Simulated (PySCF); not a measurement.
## Badger's rule along the sixth-period p block: bonds to Al

r²SCAN in PySCF with def2-SVPD on every atom (core potentials on Tl, Pb, Bi, At), for the lowest determinant that a PBE0 search found; no spin–orbit coupling. Badger's rule says that Re = d + c·k^(−1/3) for bonds between atoms of fixed rows.

```tsv
molecule	state (unpaired electrons)	Re (Å)	k (mdyn/Å)
AlAt	singlet (closed shell)	2.655	1.16
AlPb	quartet (σ ↑, π ↑↑)	2.721	?
AlBi	triplet (π ↑↑)	2.836	?
AlTl	triplet (σ ↑, π ↑)	2.931	0.447
```

Problem. Fix c and d from AlAt and AlTl.

Solution. c = (2.931 − 2.655)/(0.447^(−1/3) − 1.16^(−1/3)) = 0.775, d = 2.655 − c·1.16^(−1/3) = 1.917 Å.

Problem. Predict k of the others and set the computed values beside them.

Solution. 

```tsv
molecule	k by the rule	k computed	difference (%)
AlPb	0.897	0.839	7
AlBi	0.601	0.782	-23
```

The rule misses by 15 % on average; it knows nothing of spin state or of how ionic a bond is, and both change along this series.

These are scalar-relativistic numbers at best; spin–orbit coupling would shift them, the dissociation energy most. States were picked by a PBE0 search and need not be the measured ground states.
